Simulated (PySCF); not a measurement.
Field gradients from PBE0/pcSseg-1 densities (PySCF, non-relativistic) at GFN2-xTB geometries, isolated species, one conformer each; χzz is the principal value of largest magnitude, with Q(14N) = 0.02044 b. GFN2-xTB bond lengths can be off by several hundredths of an ångström, more for odd bonds, and the gradients follow them. With so small a basis the couplings can be 20 % off.

(1) Rank these 14N sites by the size of the quadrupole coupling, smallest first.
A. The ammonium nitrogen of `C[N+]1(C)CC(F)C1`
B. N3 (hydrazine nitrogen) in `[CH3:1][CH2:2][N:3]([SiH3:4])[N:5]1[CH2:6][CH2:7][CH2:8][CH2:9]1`
C. N4 (silicon-bound nitrogen) in `[CH3:1]/[C:2](=[N:3]\[NH:4][SiH3:5])[C:6]([CH3:7])([CH3:8])[CH3:9]`
D. N8 (silicon-bound nitrogen) in `[N:1]#[C:2][SiH2:3][Si@@H:4]1[CH2:5][S:6][Si@@H:7]1[NH2:8]`
E. N7 (silicon-bound nitrogen) in `[SiH3:1][CH2:2][C@@H:3]1[CH2:4][NH:5][SiH2:6][NH:7]1`
F. N4 (nitrogen bridging silicon atoms) in `[CH3:1][CH2:2][CH2:3][N:4]1[SiH2:5][NH:6][SiH2:7]1`

Answers

(1) A (0.279 MHz), F (4.133 MHz), D (4.486 MHz), E (4.972 MHz), C (5.188 MHz), B (6.734 MHz).

All sites together:

```tsv
nucleus	site	Vzz (au)	η	χzz (MHz)
14N	N7 (silicon-bound nitrogen) in [SiH3:1][CH2:2][C@@H:3]1[CH2:4][NH:5][SiH2:6][NH:7]1	-1.035	0.40	-4.972
14N	the ammonium nitrogen of C[N+]1(C)CC(F)C1	0.058	0.87	0.279
14N	N4 (silicon-bound nitrogen) in [CH3:1]/[C:2](=[N:3]\[NH:4][SiH3:5])[C:6]([CH3:7])([CH3:8])[CH3:9]	-1.080	0.65	-5.188
14N	N8 (silicon-bound nitrogen) in [N:1]#[C:2][SiH2:3][Si@@H:4]1[CH2:5][S:6][Si@@H:7]1[NH2:8]	-0.934	0.27	-4.486
14N	N3 (hydrazine nitrogen) in [CH3:1][CH2:2][N:3]([SiH3:4])[N:5]1[CH2:6][CH2:7][CH2:8][CH2:9]1	-1.402	0.49	-6.734
14N	N4 (nitrogen bridging silicon atoms) in [CH3:1][CH2:2][CH2:3][N:4]1[SiH2:5][NH:6][SiH2:7]1	-0.861	0.36	-4.133
```

Timing: 6 timed runs behind this (PBE0/pcSseg-1 NMR shielding; inputs of 16 to 25 atoms) needed 28 s to 2.5 min of wall time each (median 60 s), on one thread of various Arm Neoverse and Intel Xeon processors (where recorded). Some hosts were shared with other jobs.
